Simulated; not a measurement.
Candidate structures and what became of them. CH6Cl2Si2, drawn as C[Si]([SiH3])(Cl)Cl. Multiplicity 1 throughout.

Atoms are numbered as in this geometry, which each start damages in one way:

```xyz
11

C     -1.5459    -0.6471    -0.1738
Si    -0.2691     0.7138    -0.2003
Si     1.7196    -0.1260     0.3674
Cl    -0.8098     2.2069     1.1637
Cl    -0.1568     1.5302    -2.1247
H     -2.5349    -0.2314    -0.4558
H     -1.2573    -1.4383    -0.8958
H     -1.6032    -1.0799     0.8460
H      2.7252     0.9464     0.3464
H      2.0955    -1.1750    -0.5917
H      1.6367    -0.6996     1.7186
```
Charge 0, spin multiplicity 1.

Method: B3LYP (VWN5)/def2-TZVP, restricted.

```json
[
 {"": "A", "start": "H6 moved onto Si3", "first stationary point": "very flat minimum", "final structure": "separated CH2Cl2Si + H4Si (closest contact H···H 3.6 Å), C=[Si](Cl)Cl.[SiH4]", "point group": "Cs", "ΔE (kcal/mol)": "55.3"},
 {"": "B", "start": "H10 moved onto Si2", "first stationary point": "minimum", "final structure": "same bonds", "point group": "Cs", "ΔE (kcal/mol)": "0.0"},
 {"": "C", "start": "every atom displaced at random, sigma 0.20 A", "first stationary point": "minimum", "final structure": "same bonds", "point group": "Cs", "ΔE (kcal/mol)": "0.0"},
 {"": "D", "start": "every atom displaced at random, sigma 0.45 A", "first stationary point": "minimum", "final structure": "same bonds", "point group": "Cs", "ΔE (kcal/mol)": "0.0"},
 {"": "E", "start": "bond C1-H7 stretched by 1.4 A", "first stationary point": "minimum", "final structure": "same bonds", "point group": "Cs", "ΔE (kcal/mol)": "0.0"},
 {"": "F", "start": "every atom displaced at random, sigma 0.10 A", "first stationary point": "minimum", "final structure": "same bonds", "point group": "Cs", "ΔE (kcal/mol)": "0.0"},
 {"": "G", "start": "every atom displaced at random, sigma 0.45 A", "first stationary point": "minimum", "final structure": "same bonds", "point group": "Cs", "ΔE (kcal/mol)": "0.0"}
]
```

ΔE is the electronic energy of the final structure above the lowest one found. Bonds are judged by distance (1.2 times the sum of covalent radii, 1.32 for bridging hydrogen, 1.5 where pieces are held stiffly; atoms across a flat four-ring of two O, N, S or halogen bridges, and doubly bridged s-block atoms, are not joined). A few starts can't show that the lowest structure is among them.
A: Distances between the pieces and their soft modes are only loosely converged.
